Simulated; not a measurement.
Cost and result up the ladder for fac-MoCl3(py)3 (C₁₅H₁₅Cl₃MoN₃) (37 atoms). Charge 0, multiplicity 4. Geometry: PBE-D4/def2-SVP.

Cartesian coordinates in Å:
```
C -0.9354 -2.7914 1.4414
C -0.7877 -3.2017 2.7689
C -0.1948 -2.3360 3.7002
C 0.2295 -1.0743 3.2556
C 0.0467 -0.7349 1.9130
C -1.0738 2.0385 -1.2981
C -1.4283 3.3444 -0.9529
C -2.2070 3.5650 0.1943
C -2.6184 2.4512 0.9433
C -2.2268 1.1731 0.5391
C 1.9579 -0.9569 -2.4129
C 3.2497 -0.5386 -2.7422
C 3.8309 0.5304 -2.0445
C 3.0787 1.1473 -1.0327
C 1.7928 0.6734 -0.7620
Cl -1.1829 -0.4453 -3.4028
Cl -0.1014 -3.2876 -1.6200
Cl -3.1188 -1.7146 -0.7339
Mo -0.8586 -1.0697 -1.1261
N -0.5190 -1.5701 1.0073
N -1.4451 0.9613 -0.5541
N 1.2290 -0.3663 -1.4256
H -1.3873 -3.4380 0.6763
H -1.1426 -4.2007 3.0606
H -0.0675 -2.6362 4.7511
H 0.6976 -0.3502 3.9385
H 0.3576 0.2519 1.5432
H -0.5058 1.8075 -2.2121
H -1.1021 4.1768 -1.5933
H -2.5022 4.5831 0.4890
H -3.2532 2.5621 1.8344
H -2.5639 0.2678 1.0650
H 1.4680 -1.7989 -2.9231
H 3.7882 -1.0573 -3.5490
H 4.8462 0.8791 -2.2860
H 3.4750 1.9955 -0.4554
H 1.1745 1.1606 0.0059
```

The program on 4 threads of AMD EPYC 7R13 on a shared host and a share (37 GiB) of an NVIDIA H100 80GB HBM3. Times are rough, and most runs start from the orbitals of an earlier one. PBE0-D4/def2-TZVP serves as the yardstick here, not as an exact answer. Differences are given only for rows in sets of like size (and for xTB, whose basis is part of the method), since another set adds its own error. Binding counts from free atoms at the same level (C triplet, Cl doublet, Mo septet, N quartet, H doublet; other spins of the atoms weren't run), without zero-point energy or a counterpoise term.

In the def2 sets Mo takes a core potential; there is no spin–orbit coupling. Single mean-field runs in def2-SVP, def2-TZVP are fitted with def2-universal-jkfit. No other spin state of charge 0 was run. Another isomer (quartet) lies 0.50 eV lower at PBE0-D4/def2-TZVP; other spin states weren't run for this one.

Run but left out: HF/STO-3G, MP2/def2-SVP (⟨S²⟩ 5.32 to 6.73, where a pure state has 3.75).

```
                         level  functions  wall time  binding energy per atom (eV)  difference from PBE0-D4/def2-TZVP (eV)
               PBE-D4/def2-SVP        412      3.3 s                          5.06                                       –
              PBE0-D4/def2-SVP        412      6.5 s                          4.93                                       –
           revPBE-D4/def2-TZVP        799        7 s                          4.85                                    0.00
PBE-D4/def2-TZVP (with forces)        799      9.5 s                          4.98                                    0.13
             PBE0-D4/def2-TZVP        799       11 s                          4.85                                    0.00
           r2SCAN-D4/def2-TZVP        799       11 s                          4.80                                   -0.04
```
